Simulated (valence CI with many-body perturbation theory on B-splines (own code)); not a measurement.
## Mc LXXXV: key properties

Computed by valence CI with perturbative core correlation (CI+MBPT): three valence electrons over a frozen Dirac-Fock core [Ar] 3d10, a basis of 9 s, 9 p, 8 d, 6 f, 3 g, 1 h functions for each j, with the one-electron correlation potential Σ1 (screened to all orders), the two-electron term Σ2, the three-electron term Σ3, Breit, model QED; selected single and double excitations, second order for the rest, scaled by the run's own slope (own B-spline code, finite nucleus).

The last digits are not significant, and no measured levels were compared; by estimate large intervals hold to a few tenths of a per cent, small ones and those within an open d or f shell to about a per cent. The start configuration was taken from a lighter ion of the sequence.

Levels are named by their leading jj configuration (3d3/2^4 stands for four electrons in 3d with j = 3/2), which in mixed levels can hold well under half, so a name can repeat and another be missing.

Rates and lifetimes use the calculated energies. Strong lines usually hold to 10 to 20 %, long lifetimes can be off by a factor of two.

What is the ground level?

(4s^2 4p1/2) J=1/2, composition 100 % 4s2.4p 2P°, g = 0.641.

Where does the other parity begin?

At (4s 4p1/2^2) J=1/2, 16.01 Ry.

Among levels below 183.42 Ry, which E1 lines absorb most strongly from the ground level?

to (4s^2 4d3/2) J=3/2 at 0.8527 nm, f = 1.32; to (4s 4p1/2 4p3/2) J=3/2 at 0.9118 nm, f = 0.723; to (4s 4p1/2 4p3/2) J=1/2 at 0.9096 nm, f = 0.603.

How well does LS coupling describe the low levels?

Among the lowest 20 levels the leading LS term, summed over configurations, holds 64 % on average. For single configurations the figures are 63 % in LS and 99 % in jj coupling. Terms mix most in the J = 3/2 level at 123.02 Ry, where the leading one holds 34 %.

What are the static dipole polarisabilities of the lowest levels?

(4s^2 4p1/2) J=1/2 0.00220 bohr³, of which the core gives 0.000241.

Timing: the calculation behind this took 54 s of wall time on one thread of Arm Neoverse N1. The host was shared, so the time is rough.
